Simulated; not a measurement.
The numbers below are computed, except where a source is named.
All-electron atom: the einsteinium ion Es6+ in [Rn] 5f6 7s1 (not the ground configuration). Level of theory: scalar-relativistic Kohn-Sham, PBE, spin-polarised, spherical densities, finite nucleus; open shells are filled with parallel spins first (spin-orbit coupling, left out, can overturn this in heavy ions); Fermi nuclear charge, rms radius 5.85 fm (estimated from 0.836 A^(1/3) + 0.57 fm) (a radial shooting solver on a logarithmic mesh with Libxc functionals).

Unscreened Slater integrals over Kohn-Sham orbitals (cm^-1). They are taken over the spin-up orbitals.

integral    value
F0(7s,7s)   82296
F0(7s,5f)  102730
G3(7s,5f)  6838.8
F0(7s,6p)   96813
G1(7s,6p)   11597
F0(7s,6s)   99719
G0(7s,6s)  5651.0
F0(5f,5f)  205720
F2(5f,5f)  105250
F4(5f,5f)   69907
F6(5f,5f)   51783
F0(5f,6p)  159020
F2(5f,6p)   69463
G2(5f,6p)   38915
G4(5f,6p)   30323
F0(5f,6s)  179570
G3(5f,6s)   52053
F0(6p,6p)  139140
F2(6p,6p)   76759
F0(6p,6s)  149850
G1(6p,6s)   93865
F0(6s,6s)  165120

Derived for the open shells (J is the average intra-shell exchange parameter used in DFT+U). 5f: F4/F2 = 0.664, F6/F2 = 0.492, J = (286 F2 + 195 F4 + 250 F6)/6435 = 8808 cm^-1.

The run behind this needed 0.44 s of wall time on one thread (processor not recorded).
